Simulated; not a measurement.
Values are calculated unless marked as measured or tabulated.
Q: Mean orbital radii <r> (bohr) of the curium ion Cm+, [Rn] 5f7 7s2, of relativity; Dirac values are averaged over j with weights 2j + 1. Spin-unpolarised spherical Kohn-Sham, PBE, point nucleus unless stated (finite: rms radius 5.8153 fm), a radial shooting solver on a logarithmic mesh with Libxc functionals. A level marked "c x" has the speed of light scaled by that factor and shares open shells by 2j + 1; other Dirac levels either fill j = l - 1/2 first or share by 2j + 1.

shell       non-rel.
4p            0.3444
4d            0.3389
4f            0.3225
5s            0.7050
5p            0.7320
5d            0.8048
6s             1.572
6p             1.759
5f             1.112
6d (empty)     2.554
7s             3.981
7p (empty)     4.748

Give the values at the level "Dirac, c x 2".

A: 
shell       Dirac, c x 2  change of magnitude (%)
4p                0.3389                    -1.59
4d                0.3379                    -0.31
4f                0.3236                    +0.35
5s                0.6843                    -2.93
5p                0.7216                    -1.42
5d                0.8046                    -0.03
6s                 1.522                    -3.20
6p                 1.736                    -1.28
5f                 1.134                    +1.95
6d (empty)         2.596                    +1.66
7s                 3.878                    -2.58
7p (empty)         4.728                    -0.41

Time and hardware: of two timed runs behind this, the shorter took 0.13 s of wall time and the longer 0.21 s, on one thread (processor not recorded).
